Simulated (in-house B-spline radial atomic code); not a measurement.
**The thorium ion Th⁵⁺: [Kr] 4d9 4f14 5s2 5p6 5d10 6s2 6p5 10g1 (an excited or competing configuration)**

All numbers are computed (Dirac-Hartree-Fock, average of configuration; Fermi nucleus of rms radius 5.7848 fm) with an all-electron radial atomic-structure program (B-spline basis), not measured.

Z_r = [3n² - l(l+1)]/(2<r>); Z_e = n√(-2ε); the last column is Slater's effective charge. Values are occupation-weighted means over j. An effective charge above Z reflects the relativistic contraction of the inner shells.

| shell | electrons | ε (eV) | <r> (bohr) | Z_r | Z_e | Slater |
| --- | --- | --- | --- | --- | --- | --- |
| 1s | 2 | -110530 | 0.0141 | 106.35 | 90.13 | 89.70 |
| 2s | 2 | -20740 | 0.05844 | 102.66 | 78.09 | 85.85 |
| 2p | 6 | -17669 | 0.05413 | 92.37 | 72.07 | 85.85 |
| 3s | 2 | -5349.5 | 0.1519 | 88.89 | 59.49 | 78.75 |
| 3p | 6 | -4465.9 | 0.1549 | 80.71 | 54.35 | 78.75 |
| 3d | 10 | -3543.5 | 0.1424 | 73.74 | 48.41 | 68.85 |
| 4s | 2 | -1452.7 | 0.3305 | 72.63 | 41.33 | 62.25 |
| 4p | 6 | -1153.5 | 0.3522 | 65.31 | 36.83 | 62.25 |
| 4d | 9 | -806.89 | 0.3697 | 56.81 | 30.80 | 51.20 |
| 4f | 14 | -448.61 | 0.3659 | 49.19 | 22.97 | 40.45 |
| 5s | 2 | -389.13 | 0.6936 | 54.07 | 26.74 | 33.20 |
| 5p | 6 | -292.25 | 0.7711 | 47.34 | 23.17 | 33.20 |
| 5d | 10 | -173.04 | 0.9006 | 38.31 | 17.83 | 19.85 |
| 6s | 2 | -115.71 | 1.47 | 36.74 | 17.50 | 13.60 |
| 6p | 5 | -87.114 | 1.689 | 31.38 | 15.18 | 13.60 |
| 10g | 1 | -5.0401 | 22.51 | 6.22 | 6.09 | - |

The least bound orbital is 10g7/2 at -5.039 eV, and it is also the most diffuse (<r> = 22.51 bohr). The part-filled 4d shell lies below the filled 6s shell in orbital energy.

Spin-orbit splittings of the orbital energies (j = l + 1/2 above j = l - 1/2 when positive): 2p 3437 eV, 3p 796.3 eV, 3d 162.2 eV, 4p 209.1 eV, 4d 39.07 eV, 4f 9.894 eV, 5p 49.34 eV, 5d 7.634 eV, 6p 10.53 eV, 10g -0.001971 eV.

For the 1s electron the small component carries 12.1 % of the norm, the zero-frequency Breit interaction raises the level by 473.3 eV, self-energy by 320.4 eV, and vacuum polarisation lowers it by 77.33 eV.

Cost: the run behind this took 4.1 s of wall time on one thread (processor not recorded).
